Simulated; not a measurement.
Ds, configuration [Rn] 5f14 6d8.5 7s1.5 (fractional occupations, a model configuration).

Method: scalar-relativistic Kohn-Sham, r2SCAN, spin-polarised, spherical densities, finite nucleus; open shells are filled with parallel spins first (spin-orbit coupling, left out, can overturn this in heavy ions); meta-GGA in the generalised Kohn-Sham scheme; Fermi nuclear charge, rms radius 6.05 fm (estimated from 0.836 A^(1/3) + 0.57 fm); computed with a radial shooting solver on a logarithmic mesh with Libxc functionals.

Energy parts (hartree):
| part | energy |
|---|---|
| total | -44680.0854 |
| kinetic | 58219.9206 |
| electron-nucleus | -118264.2751 |
| Hartree | 16023.0604 |
| exchange-correlation | -658.7914 |

Orbitals (lengths in bohr, moments of r in powers of bohr):
\begin{tabular}{lrrrr}
orbital & occ. & eigenvalue (hartree) & <r> & <1/r> \\ \hline
1s up & 1 & -6728.890 & 0.01016 & 178.5 \\
1s down & 1 & -6728.889 & 0.01016 & 178.5 \\
2s up & 1 & -1359.015 & 0.04261 & 42.19 \\
2s down & 1 & -1359.012 & 0.04261 & 42.19 \\
2p up & 3 & -1034.329 & 0.04255 & 30.61 \\
2p down & 3 & -1034.326 & 0.04255 & 30.61 \\
3s up & 1 & -362.8822 & 0.1110 & 15.11 \\
3s down & 1 & -362.8816 & 0.1110 & 15.11 \\
3p up & 3 & -275.8255 & 0.1201 & 11.97 \\
3p down & 3 & -275.8249 & 0.1201 & 11.97 \\
3d up & 5 & -220.7184 & 0.1108 & 10.80 \\
3d down & 5 & -220.7167 & 0.1108 & 10.80 \\
4s up & 1 & -102.7062 & 0.2370 & 6.605 \\
4s down & 1 & -102.7042 & 0.2370 & 6.605 \\
4p up & 3 & -74.46279 & 0.2644 & 5.433 \\
4p down & 3 & -74.46136 & 0.2644 & 5.433 \\
4d up & 5 & -53.39019 & 0.2731 & 4.863 \\
4d down & 5 & -53.38825 & 0.2731 & 4.863 \\
4f up & 7 & -33.55305 & 0.2601 & 4.502 \\
4f down & 7 & -33.55101 & 0.2601 & 4.502 \\
5s up & 1 & -25.98979 & 0.4715 & 3.100 \\
5s down & 1 & -25.98425 & 0.4715 & 3.100 \\
5p up & 3 & -16.72094 & 0.5426 & 2.559 \\
5p down & 3 & -16.71633 & 0.5426 & 2.559 \\
5d up & 5 & -9.11122 & 0.6139 & 2.184 \\
5d down & 5 & -9.10704 & 0.6138 & 2.184 \\
5f up & 7 & -2.10974 & 0.7521 & 1.730 \\
5f down & 7 & -2.10241 & 0.7508 & 1.732 \\
6s up & 1 & -4.43507 & 0.9795 & 1.391 \\
6s down & 1 & -4.42080 & 0.9772 & 1.395 \\
6p up & 3 & -2.02312 & 1.235 & 1.061 \\
6p down & 3 & -1.99142 & 1.228 & 1.068 \\
6d up & 5 & -0.25449 & 1.901 & 0.6844 \\
6d down & 3.5 & -0.20642 & 1.919 & 0.6828 \\
7s up & 1 & -0.33327 & 2.580 & 0.4935 \\
7s down & 0.5 & -0.28129 & 2.659 & 0.4792 \\
\end{tabular}

The highest occupied level is 6d down at -5.617 eV. Spin moment in Bohr magnetons: 2.

The calculation behind this took 0.34 s of wall time on one thread (processor not recorded).
